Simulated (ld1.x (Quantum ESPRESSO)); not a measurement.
**Plane-wave convergence, TM potential for Br**

| Property | Result |
| --- | --- |
| Element | bromine (Br) |
| Generator | ld1.x (Quantum ESPRESSO) 7.5 |
| Type | norm-conserving Troullier–Martins (Kleinman–Bylander form) |
| Functional | LDA (PZ) |
| Relativity | scalar-relativistic |
| Frozen core | [Ar] 3d10 |
| Valence charge | 7 |
| Reference configuration | 4s2 4p5 |
| Partial waves | 4s (bound): rc 1.35 bohr; 4p (bound): rc 1.80 bohr |
| Local potential | all-electron potential smoothed inside 1.05 bohr (lloc = -2) |
| Core correction | none |

The pseudo-atom Hamiltonian at the reference potential is diagonalised in spherical Bessel functions j_l(qr) that vanish at 20 bohr, with q² up to the cutoff. All-electron valence levels (Ry): 4s -1.4936, 4p -0.5885.

**Question.** How do the lowest levels (Ry) of each channel move with the cutoff, and are there ghosts?

**Answer.**

```
cutoff (Ry)     s #1     s #2     p #1    d #1    f #1    f #2  Σ f·Δε (mRy)
          8  -1.3651  -0.0286  -0.5757  0.0710  0.1183  0.2526         321.2
         15  -1.4526  -0.0316  -0.5813  0.0691  0.1183  0.2526         118.0
         25  -1.4856  -0.0324  -0.5874  0.0653  0.1183  0.2526          21.8
         45  -1.4903  -0.0336  -0.5883  0.0610  0.1183  0.2526           7.6
         60  -1.4931  -0.0341  -0.5885  0.0606  0.1183  0.2526           1.1
         90  -1.4934  -0.0342  -0.5885  0.0606  0.1183  0.2526           0.5
        400  -1.4936  -0.0342  -0.5885  0.0606  0.1183  0.2526           0.0
```

Result: no extra level below or beside the all-electron valence levels (s, p, d, f tested); 10 mRy is reached at 45 Ry and 1 mRy at 70 Ry.

Cost: the run behind this needed 1.4 s on one thread (processor not recorded).
